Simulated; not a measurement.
One change: `B1BC1` becomes `OB1BC1`.

PBE0-D4/def2-TZVP geometries, multiplicity 1. Each molecule was computed in one conformer, which needn't be the lowest.

```csv
property,`B1BC1`
size of the dipole moment (B3LYP/def2-TZVPP) / D,2.07
LUMO energy (B3LYP/def2-TZVPP) / eV,-0.91
HOMO energy (PBE0/def2-TZVPP) / eV,-7.50
LUMO energy (PBE0/def2-TZVPP) / eV,-0.70
zero-point energy (PBE0-D4/def2-TZVP) / kJ/mol,127.1
LUMO energy (PBE/def2-TZVPP) / eV,-1.70
```

Question: What does the change do to each property? (Best estimate.)

Answer: The calculation gave: 
```tsv
property	`OB1BC1`	shift
size of the dipole moment (B3LYP/def2-TZVPP) / D	1.57	-0.50
LUMO energy (B3LYP/def2-TZVPP) / eV	-1.02	-0.11
HOMO energy (PBE0/def2-TZVPP) / eV	-7.13	0.37
LUMO energy (PBE0/def2-TZVPP) / eV	-0.82	-0.12
zero-point energy (PBE0-D4/def2-TZVP) / kJ/mol	144.2	17.1
LUMO energy (PBE/def2-TZVPP) / eV	-1.78	-0.08
```

With PBE0 the HOMO rises by 0.37 eV and the LUMO falls by 0.12 eV, so the gap narrows by about 0.49 eV. PBE moves the HOMO by 0.33 eV and ωB97M-V by 0.40 eV. The zero-point energy changes by 17.1 kJ/mol with +3 modes. Dipoles are sizes alone; their direction can turn.

B3LYP here is the variant with VWN-RPA as its local correlation; programs differ in this.

Positive LUMOs are unbound, so they and the gaps depend on the basis.

Wall-clock times of runs on species here (7 to 8 atoms): PBE0-D4/def2-TZVPP single point (2 runs), 0.95 to 1.6 s each; B97M-V/def2-TZVPP single point (2 runs), 2.6 to 6 s each; PBE0-D4/def2-TZVP relaxation (2 runs), 8.5 to 17 s each; PBE0-D4/def2-TZVP vibrational analysis (2 runs), 25 to 60 s each. They ran on 2 threads of AMD EPYC 9B14 or Arm Neoverse V2. The hosts were shared, and the program was a development build.
